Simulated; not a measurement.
Question: The mean radii <r> (bohr) of the occupied orbitals of an atom or ion are listed with their occupations. Calculated with a radial shooting solver on a logarithmic mesh with Libxc functionals: scalar-relativistic Kohn-Sham, PBE, spin-polarised, spherical densities, point nucleus.

orbital  occ.      <r>
1s          2  0.01408
2s          2  0.05918
2p          6  0.05487
3s          2   0.1527
3p          6   0.1565
3d         10   0.1422
4s          2   0.3316
4p          6   0.3565
4d         10   0.3706
4f         14   0.3702
5s          2   0.6970
5p          6   0.7845
5d         10   0.9274
6s          2    1.516
6p          6    1.809

Name the element and its charge. Open shells, if any, are filled with parallel spins first.

Answer: Z = 90, thorium, charge +4: Th4+ in [Rn]. The 1s radius gives Z: for a bare nucleus <r> = (2 gamma + 1)/(2Z) with gamma = sqrt(1 - (Z/c)^2), 0.01393 bohr for Z = 90, and screening makes it slightly larger (0.01408 here). The occupations add up to 86, and the charge is Z minus that.

Run time: the run behind this took 0.37 s of wall time on one thread (processor not recorded).
